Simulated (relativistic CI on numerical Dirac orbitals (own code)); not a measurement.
# Line list: Electric-dipole lines, Rg CIV

Calculated at this level of theory: Dirac-Coulomb-Breit CI, orbitals from a KLI potential per configuration, a model potential for QED, unscaled Slater integrals (own radial code, finite nucleus).

Configuration list (outside the closed core 1s2): 2s2 2p4, 2s 2p5, 2p6, 2s2 2p3 3s, 2s2 2p3 3p, 2s2 2p3 3d, 2p5 3s, 2s 2p4 3s, 2p5 3p, 2p5 3d, 2s2 2p3 4s, 2s 2p4 3p, 2s2 2p3 4p, 2s2 2p2 3s2, 2s2 2p3 4d, 2s2 2p3 4f, 2s 2p4 3d, 2s2 2p2 3s 3p, 2s2 2p3 5s, 2s2 2p2 3s 3d, 2s2 2p3 5p, 2s2 2p2 3p2, 2s2 2p3 5d, 2s2 2p3 5f, 2s2 2p3 5g, 2s2 2p2 3p 3d, 2s2 2p2 3d2, 2s 2p3 3s2, 2s 2p4 4s, 2s 2p4 4p, 2s 2p3 3s 3p, 2s 2p4 4d, 2s 2p4 4f, 2s 2p3 3s 3d, 2s 2p3 3p2, 2s 2p3 3p 3d. Levels of other configurations are missing.

```csv
λ vac (nm),Lower,Upper,A (s⁻¹),gf,Branching (%)
0.03806,2s2 2p4 3P_2 [1],2s2 2p3 3d 3D°_2 [95],1.08e+16,1.17e+00,94.2
0.03807,2s2 2p4 3P_2 [1],2s2 2p3 3d 3F°_3 [94],1.01e+16,1.54e+00,95.2
0.05449,2s2 2p3 3s 1P°_1 [8],2s2 2p2 3s 3d 3D_2 [322],7.17e+15,1.59e+00,n/a
0.05452,2s2 2p3 3s 3P°_2 [7],2s2 2p2 3s 3d 3D_3 [321],7.93e+15,2.47e+00,n/a
0.05453,2s2 2p3 3p 3D_2 [9],2s2 2p2 3p 3d 3F°_3 [344],7.91e+15,2.47e+00,n/a
0.05460,2s2 2p4 1D_2 [4],2s2 2p3 3d 3F°_3 [139],4.89e+15,1.53e+00,99.8
0.05465,2s 2p5 3P°_2 [5],2s 2p4 3d 3D_3 [167],5.94e+15,1.86e+00,77.4
0.05477,2s2 2p4 3P_1 [3],2s2 2p3 3d 3S°_1 [125],7.94e+15,1.07e+00,76.5
0.05478,2s2 2p4 3P_1 [3],2s2 2p3 3d 3D°_2 [123],6.32e+15,1.42e+00,82.4
0.05478,2s2 2p4 1D_2 [4],2s2 2p3 3d 1F°_3 [127],9.03e+15,2.84e+00,97.5
0.05479,2s2 2p4 1D_2 [4],2s2 2p3 3d 1D°_2 [126],7.35e+15,1.65e+00,94.6
0.05486,2s2 2p4 3P_2 [1],2s2 2p3 3d 3D°_3 [24],1.25e+16,3.95e+00,100.0
0.05491,2s2 2p4 3P_2 [1],2s2 2p3 3d 3D°_2 [23],5.54e+15,1.25e+00,99.9
0.05494,2s 2p5 1P°_1 [6],2s 2p4 3d 1D_2 [170],1.18e+16,2.67e+00,82.8
0.05501,2s 2p5 3P°_2 [5],2s 2p4 3d 3P_2 [164],1.01e+16,2.29e+00,89.3
0.05506,2s 2p5 3P°_2 [5],2s 2p4 3d 3D_3 [162],7.44e+15,2.37e+00,94.2
0.05508,2s2 2p4 1S_0 [2],2s2 2p3 3d 1P°_1 [25],7.77e+15,1.06e+00,91.1
0.15362,2s2 2p3 3p 3D_3 [12],2s2 2p3 4d 3F°_4 [53],8.01e+14,2.55e+00,98.5
0.15673,2s2 2p3 3d 3D°_2 [17],2s2 2p3 4f 3F_3 [57],1.31e+15,3.36e+00,74.4
0.15686,2s2 2p3 3d 3F°_3 [19],2s2 2p3 4f 3G_4 [58],1.62e+15,5.38e+00,91.9
0.16677,2s2 2p3 3d 3F°_4 [22],2s2 2p3 4f 3G_5 [68],1.62e+15,7.43e+00,99.3
0.16722,2s2 2p3 3d 3D°_2 [23],2s2 2p3 4f 3F_3 [69],1.31e+15,3.85e+00,78.1
0.16774,2s2 2p3 3d 3D°_3 [24],2s2 2p3 4f 3F_4 [67],1.44e+15,5.45e+00,83.7
0.35627,2s2 2p3 4d 3F°_4 [53],2s2 2p3 5f 3G_5 [142],3.01e+14,6.31e+00,36.0
0.35965,2s2 2p3 4f 3F_3 [57],2s2 2p3 5g 3G°_4 [144],4.43e+14,7.73e+00,83.7
0.35988,2s2 2p3 4f 3G_4 [58],2s2 2p3 5g 3H°_5 [145],4.95e+14,1.06e+01,93.5
0.36847,2s2 2p3 4f 3F_4 [67],2s2 2p3 5g 3G°_5 [149],4.64e+14,1.04e+01,90.6
0.36850,2s2 2p3 4f 3G_5 [68],2s2 2p3 5g 3H°_6 [151],4.97e+14,1.31e+01,97.0
0.36857,2s2 2p3 4f 3F_3 [69],2s2 2p3 5g 3G°_4 [150],4.42e+14,8.11e+00,86.4
0.37753,2s2 2p3 3s 3P°_2 [7],2s2 2p3 3p 3D_3 [12],1.32e+14,1.97e+00,90.8
```

Terms are leading LS components. Brackets give the number of a level in order of energy, since labels repeat. The list gives strong lines, with weight on those to low levels, without lines whose two gauges differ by over a factor of 2.5, among the lowest 350 of 1883 levels, so that lines to higher ones, which can be the strongest, are missing. Levels whose partners in the same complex of configurations lie outside the list can be far off, and so can their lines. Rates are taken at the computed energies, electric ones in the length gauge.

At this charge energies of transitions that change n are usually good to better than 1 %, and those within a shell (Δn = 0) to a few per cent.

LS names give the leading component of a level, which can be under half, so a name can repeat, a term be missing and a line seem to break the LS rules.

Timing: the calculation behind this took 8.6 s of wall time on one thread (processor not recorded).
